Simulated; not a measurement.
Reactions of `FB[SiH]1C[SiH2]1`.

Calculated with an electronic-structure code (gas phase, PBE0-D4/def2-TZVP geometries, no zero-point term in ΔE). CBS: MP2 limit from def2 TZ/QZ plus the TZ coupled-cluster correction, frozen cores. This one scheme is used for every species. def2 core potentials past Kr. For Br, In outer-core shells are correlated without core-valence functions, which leaves a few kJ/mol of doubt a bond. Scalar relativity is left out up to krypton. Each species was taken in one conformer, which may not be the lowest. Close contacts that the SMILES don't draw, and that count in the energies: H···Si 1.63 Å in `O[SiH]1C[SiH2]1`.

**Question.** Order these by ΔE at CCSD(T)/CBS, lowest first. (Best estimate.)
A. `FB[SiH]1C[SiH2]1` + `CNC` → `CN(C)BF` + `C1[SiH2][SiH2]1`
B. `FB[SiH]1C[SiH2]1` + `N=C=O` → `O=C=NBF` + `C1[SiH2][SiH2]1`
C. `FB[SiH]1C[SiH2]1` + `C[SiH2]CF` → `C[SiH2]C(F)BF` + `C1[SiH2][SiH2]1`
D. `FB[SiH]1C[SiH2]1` + `[NH2][In]([Cl])[Br]` → `ClB[SiH]1C[SiH2]1` + `[NH2][In]([F])[Br]`
E. `FB[SiH]1C[SiH2]1` + HCl → `Cl[SiH]1C[SiH2]1` + `BF`
F. `FB[SiH]1C[SiH2]1` + H₂O → `O[SiH]1C[SiH2]1` + `BF`
G. `FB[SiH]1C[SiH2]1` + `CNCF` → `CN(BF)CF` + `C1[SiH2][SiH2]1`
H. `FB[SiH]1C[SiH2]1` + HCl → `ClB[SiH]1C[SiH2]1` + H–F

**Answer.** A (-1.64 eV), G (-1.44 eV), B (-1.28 eV), E (-1.00 eV), F (-0.65 eV), C (-0.21 eV), H (+0.31 eV), D (+0.95 eV).

Largest T1 diagnostic: 0.018, for `N=C=O`.

Wall-clock times of runs on species here (2 to 13 atoms): PBE0-D4/def2-TZVP relaxation (19 runs), 0.65 to 63 s each on 2 to 4 threads, plus one NVIDIA H100 GPU for one of the runs; PBE0-D4/def2-TZVP vibrational analysis (17 runs), 0.8 s to 3.1 min each on 2 to 4 threads. They ran on various AMD EPYC, Arm Neoverse and Intel Xeon processors (where recorded). Some hosts and some GPUs were shared with other jobs. The program was a development build.
